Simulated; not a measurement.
Reactions of CH$_{6}$AlB (`[BH2][AlH][CH3]`).

Calculated with an electronic-structure code (gas phase, PBE0-D4/def2-TZVP geometries, no zero-point term in ΔE). CCSD(T)/CBS adds triple-zeta CCSD(T) − MP2 to the extrapolated MP2 energy (def2 sets, frozen cores). This one scheme is used for every species. DFT in def2-TZVPP. Triplets are unrestricted, without spin–orbit coupling. For Ga, Ge outer-core shells are correlated without core-valence functions, which leaves a few kJ/mol of doubt a bond. Scalar relativity is left out up to krypton. Each species was taken in one conformer, which may not be the lowest. Close contacts that the SMILES don't draw, and that count in the energies: S···Ga 2.84 Å in `[CH3][GaH][SiH2]S`; H···Al 1.98 Å in `[CH3][AlH][SiH2]S[SiH3]`.

```tsv
reaction	CCSD(T)/CBS(def2) (kcal/mol)
`[BH2][AlH][CH3]` → `C[BH][AlH2]`	?
`[BH2][AlH][CH3]` + silanol → `[BH2][AlH][O][SiH3]` + CH₄	-41.2
`[BH2][AlH][CH3]` + `[CH3][GaH][SiH2]S` → `[BH2][GaH][CH3]` + `[CH3][AlH][SiH2]S`	?
`[BH2][AlH][CH3]` → `[BH2][AlH2]` + `[CH2]` (triplet)	114.2
`[BH2][AlH][CH3]` + `NCSP` → `[BH2][Al]([CH3])[NH2]` + `CSP`	-38.4
`[BH2][AlH][CH3]` + `[SiH3]S[SiH2]Cl` → `[CH3][AlH][SiH2]S[SiH3]` + `BCl`	-12.5
`[BH2][AlH][CH3]` + `[CH3][AlH][GeH2][CH3]` → `[BH2][AlH][AlH][CH3]` + `[CH3][GeH2][CH3]`	6.5
`[BH2][AlH][CH3]` + `C/C=C(\F)[SiH3]` → `[BH2][Al]([CH3])[CH3]` + `C=C(F)[SiH3]`	-7.2
`[BH2][AlH][CH3]` + HCl → `[CH3][AlH][Cl]` + BH₃	-48.3
`[BH2][AlH][CH3]` + H₂O → `[CH3][AlH][OH]` + BH₃	?
```

(1) Fill in the missing values. (An estimate is asked.)

Largest T1 diagnostic: 0.013, for `[CH3][GaH][SiH2]S`.

Answers

(1) The calculation gave: `[BH2][AlH][CH3]` → `C[BH][AlH2]`: -0.4 kcal/mol; `[BH2][AlH][CH3]` + `[CH3][GaH][SiH2]S` → `[BH2][GaH][CH3]` + `[CH3][AlH][SiH2]S`: -1.8 kcal/mol; `[BH2][AlH][CH3]` + H₂O → `[CH3][AlH][OH]` + BH₃: -40.7 kcal/mol.

Wall times of runs on species here (2 to 14 atoms): PBE0-D4/def2-TZVPP single point (27 runs), 0.2 to 5.5 s each on 2 to 4 threads; PBE0-D4/def2-TZVP relaxation (27 runs), 0.65 s to 2.5 min each on 2 to 4 threads; CCSD(T)/def2-TZVPP single point (27 runs), 0.25 s to 14 min each on 2 to 4 threads, plus one NVIDIA H100 GPU for 2 of the runs; PBE0-D4/def2-TZVP vibrational analysis (23 runs), 0.8 s to 4.2 min each on 2 to 4 threads. They ran on various AMD EPYC, Arm Neoverse and Intel Xeon processors (where recorded). Some hosts and some GPUs were shared with other jobs. The program was a development build.
